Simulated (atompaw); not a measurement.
**Pseudopotential generation for ytterbium: PAW (atompaw), PBEsol, scalar-relativistic.**

The input file (atompaw 4.2.0.5):

```
Yb 70
GGA-PBESOL scalarrelativistic loggrid 2001 logderivrange -6 5 276
6 6 5 4 0 0
6 0 1.75
6 1 0.25
5 2 0
0 0 0
c
c
c
c
v
v
c
c
c
v
v
c
c
v
v
3
2.45 2.00 2.05 2.05
n
n
y
0.35
n
y
4.25
n
custom polynom vanderbiltortho besselshape
4 0.5 troulliermartins
1.60
2.45
1.60
2.45
2.45
2.20
1.30
1.30
PWSCFOUT
UPFDX 0.0125d0 UPFXMIN -7.d0 UPFZMESH 70.d0
END
```

Command:

```bash
atompaw < Yb.input > Yb.log
```

The program printed (summary file):

```
Completed calculations for Yb (AE)

 Exchange-correlation type: GGA, Perdew-Burke-Ernzerhof modified (PBEsol)

 Radial integration grid is logarithmic
 r0 =   9.7284957E-05 h =   6.8099470E-03   n =      2001 rmax =   8.0000000E+01

 Scalar relativistic calculation

 AEatom converged in 102 iterations
   nz     =  70.00
   delta  =       8.008463303425E-15

 All Electron Orbital energies:
  n  l      occupancy      energy
  1  0      2.0000000E+00 -4.4997733E+03
  2  0      2.0000000E+00 -7.6241858E+02
  3  0      2.0000000E+00 -1.7185428E+02
  4  0      2.0000000E+00 -3.3812334E+01
  5  0      2.0000000E+00 -4.0723225E+00
  6  0      1.7500000E+00 -3.0729122E-01
  2  1      6.0000000E+00 -6.7198567E+02
  3  1      6.0000000E+00 -1.4459977E+02
  4  1      6.0000000E+00 -2.4866597E+01
  5  1      6.0000000E+00 -2.0499469E+00
  6  1      2.5000000E-01 -9.4291893E-02
  3  2      1.0000000E+01 -1.1141864E+02
  4  2      1.0000000E+01 -1.3098844E+01
  5  2      0.0000000E+00 -7.0872209E-02
  4  3      1.4000000E+01 -2.5570075E-01

 Total energy
   Total                    :   -28110.81978978394545

 ---
 Completed calculations for Yb (SC)

 Exchange-correlation type: GGA, Perdew-Burke-Ernzerhof modified (PBEsol)

 Radial integration grid is logarithmic
 r0 =   9.7284957E-05 h =   6.8099470E-03   n =      2001 rmax =   8.0000000E+01

 Scalar relativistic calculation

 SCatom converged in   5 iterations
   nz     =  70.00
   delta  =       2.451258615788E-15

 Valence Electron Orbital energies:
  n  l      occupancy      energy
   5  0      2.0000000E+00 -4.0723225E+00
   6  0      1.7500000E+00 -3.0729122E-01
   5  1      6.0000000E+00 -2.0499469E+00
   6  1      2.5000000E-01 -9.4291898E-02
   5  2      0.0000000E+00 -7.0872207E-02
   4  3      1.4000000E+01 -2.5570074E-01

 Total energy
   Total                    :   -28110.81978972300203
   Valence                  :    -1002.69326835387972

 PAW parameters:
       lmax =            3
         rc =    2.4647871538047479
        irc =         1490
   rc_shape =    2.0093235024805391
    rc_vloc =    2.0507978645467251
    rc_core =    2.0507978645467251
   Vloc: Norm-conserving Troullier-Martins with l= 4;e=   5.0000E-01
   Projector type: polynomial pseudization + Vanderbilt ortho.
   Bessel compensation charge shape zeroed at   2.0093E+00

 Number of basis functions     8
 No.   n  nodes  l      Energy         Cp coeff         Occ
  1    5    4    0   -0.4072323E+01  0.4102433E+00  0.2000000E+01
  2    6    5    0   -0.3072912E+00  0.1264539E+02  0.1750000E+01
  3    5    3    1   -0.2049947E+01  0.1185342E+01  0.6000000E+01
  4    6    4    1   -0.9429190E-01  0.9200405E+02  0.2500000E+00
  5    5    2    2   -0.7087221E-01 -0.1370560E+03  0.0000000E+00
  6  999    3    2    0.3500000E+00 -0.9333936E+01  0.0000000E+00
  7    4    0    3   -0.2557007E+00 -0.1126089E+01  0.1400000E+02
  8  999    1    3    0.4250000E+01  0.1806152E+01  0.0000000E+00

 Eigenvalues of overlap operator (in the basis of projectors):
    1        4.38538189E-01
    2        6.37390293E-01
    3        7.94236671E-01
    4        1.34284495E+00
    5        6.77212221E+01
    6        8.59477565E+01
    7        4.54912814E+02
    8        3.86038247E+03

 Orbital leakage outside PAW augmentation regions
   orb  is_core?  %out_of_sphere
   1 0    T           0.00
   2 0    T           0.00
   3 0    T           0.00
   4 0    T           0.00
   5 0    F           0.85
   6 0    F          86.77
   2 1    T          -0.00
   3 1    T           0.00
   4 1    T           0.00
   5 1    F           4.64
   6 1    F          97.00
   3 2    T          -0.00
   4 2    T           0.00
   5 2    F          66.91
   4 3    F           1.40

 Summary of PAW energies
   Total valence energy     :  -1002.69327408626305
   Smooth energy            :     90.25750017629454
   One center               :  -1092.95077426255762
   Smooth kinetic           :     96.16502049915648
   Vloc energy              :     -9.68671947460034
   Smooth exch-corr         :    -20.11112381076934
   One-center xc            :   -556.66010656067294
```

The run took about 44 s on one core of a shared server CPU.
